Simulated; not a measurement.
## Cost against result

Saddle point of C2H10AlN, closed shell (C₂H₇Al ([CH3][AlH][CH3]) + NH₃ → C₂H₈AlN ([CH3][Al]([CH3])[NH2]) + H₂; bonds formed: H2–H5; dative contacts that become bonds: Al1–N6; bonds broken: Al1–H2, H5–N6), PBE0-D4/def2-TZVP structure:

| atom | x (Å) | y (Å) | z (Å) |
| --- | --- | --- | --- |
| Al1 | 0.0969 | 0.0713 | -0.0196 |
| H2 | 0.2835 | 1.7054 | 0.7820 |
| C3 | -0.1909 | 0.3817 | -1.9262 |
| C4 | 1.4451 | -1.1177 | 0.7439 |
| H5 | -0.5924 | 1.3054 | 1.0955 |
| N6 | -1.4830 | 0.2363 | 1.0425 |
| H7 | 0.7315 | 0.6898 | -2.4286 |
| H8 | -0.9378 | 1.1588 | -2.1152 |
| H9 | -0.5359 | -0.5302 | -2.4269 |
| H10 | 1.5106 | -1.0304 | 1.8327 |
| H11 | 2.4418 | -0.9114 | 0.3414 |
| H12 | 1.2205 | -2.1656 | 0.5146 |
| H13 | -2.3849 | 0.4598 | 0.6460 |
| H14 | -1.6049 | -0.2536 | 1.9176 |

Barriers are electronic and count from the start structure reached by relaxing down the imaginary mode.

Basis: as named in each row; cores frozen in the correlated methods. B3LYP uses VWN-RPA correlation. Extrapolation: Hartree–Fock as exp(−7.88 √X), correlation as X^−2.97.

Times are rough, for one single point on 4 threads of a shared host (Arm Neoverse V1).

The estimate by CCSD(T) at an estimated basis limit (MP2 extrapolated from triple and quadruple zeta, plus CCSD(T) − MP2 in triple zeta) is 122.4 kJ/mol.

```csv
method,basis,time (s),barrier (kJ/mol),method less estimate
HF,STO-3G,under 1,230.9,108.4
PBE-D4,STO-3G,under 1,123.6,1.2
SPW92,def2-SVP,under 1,85.4,-37.0
B3LYP-D4,6-31G,under 1,135.7,13.3
PBE-D4,def2-SVP,under 1,99.8,-22.6
PBE0-D4,def2-SVP,under 1,115.8,-6.6
SPW92,def2-TZVPP,1,81.1,-41.3
PBE-D4,def2-TZVPP,2,95.4,-27.0
BLYP-D4,def2-TZVPP,2,102.0,-20.4
B3LYP-D4,def2-TZVPP,3,113.0,-9.4
BHLYP-D4,def2-TZVPP,3,130.7,8.3
PBE0-D4,def2-TZVPP,3,110.0,-12.4
CAM-B3LYP-D4,def2-TZVPP,3,118.0,-4.4
r2SCAN-D4,def2-TZVPP,4,102.5,-19.9
CCSD(T),def2-SVP,4,140.7,18.2
r2SCAN0-D4,def2-TZVPP,5,113.9,-8.6
wB97M-V,def2-SVP,5,124.6,2.2
B2PLYP,def2-TZVPP,6,117.8,-4.6
PBE-QIDH,def2-TZVPP,6,120.7,-1.7
RPA on PBE,def2-TZVPP,6,126.2,3.8
wB97X-V,def2-TZVPP,8,122.8,0.4
B97M-V,def2-TZVPP,8,119.3,-3.2
wB97M-V,def2-TZVPP,8,120.9,-1.5
MP2,def2-QZVPP,33,117.2,-5.2
CCSD(T),def2-TZVPP,160,126.3,3.9
```

All methods are single points on the PBE0-D4 structures.

T1 diagnostic: at most 0.011.

The step is the kind of exchange with an N–H group that builds nitride films in atomic layer and chemical vapour deposition.

Labels in which every atom is bracketed show which atoms are joined, not bond orders.
